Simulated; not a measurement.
Input file for the program: U-PBE/cc-pVTZ on GaH5O2 (SMILES O.[OH][GaH2]), a point of a bond scan (R = 0.961 Å).

Input:
```yaml
crystal:
  periodic: [false, false, false]
  atoms:
    - {symbol: Ga, position_ang: [0.46839336, -0.26021024, -0.16401575]}
    - {symbol: H, position_ang: [0.85843321, -1.55716171, 0.62068710]}
    - {symbol: H, position_ang: [1.42237083, 0.76880430, -0.85816890]}
    - {symbol: O, position_ang: [-1.26454899, -0.20658085, -0.81973923]}
    - {symbol: H, position_ang: [-1.73153899, -1.04570386, -0.78509466]}
    - {symbol: O, position_ang: [-0.44062118, 1.07213284, 1.32455081]}
    - {symbol: H, position_ang: [-1.26636620, 0.98198028, 0.80445712]}
    - {symbol: H, position_ang: [-0.16173175, 1.99418262, 1.26411498]}
basis:
  gaussian:
    orbitals: cc-pVTZ
hamiltonian:
  xc: {name: PBE}
magnetization: {spin_polarized: true, initial_magnetization: 0}
```

The head of its log:

```
WARN dft: RAYON_NUM_THREADS=1 ignored (pool sized by the plan → 1); use --threads N
Functional definition: PBE
integrals: 0.08 GiB planned
997 factors; their error is unknown
mean field: 0.74 GiB planned
mean field evaluation 1: about -56533.0934 eV, gradient 6.2e1 eV
mean field evaluation 2: about -56452.1731 eV, gradient 1.4e2 eV
```

### Question
Give the final energy of this run.

### Answer
-2077.9792 hartree.
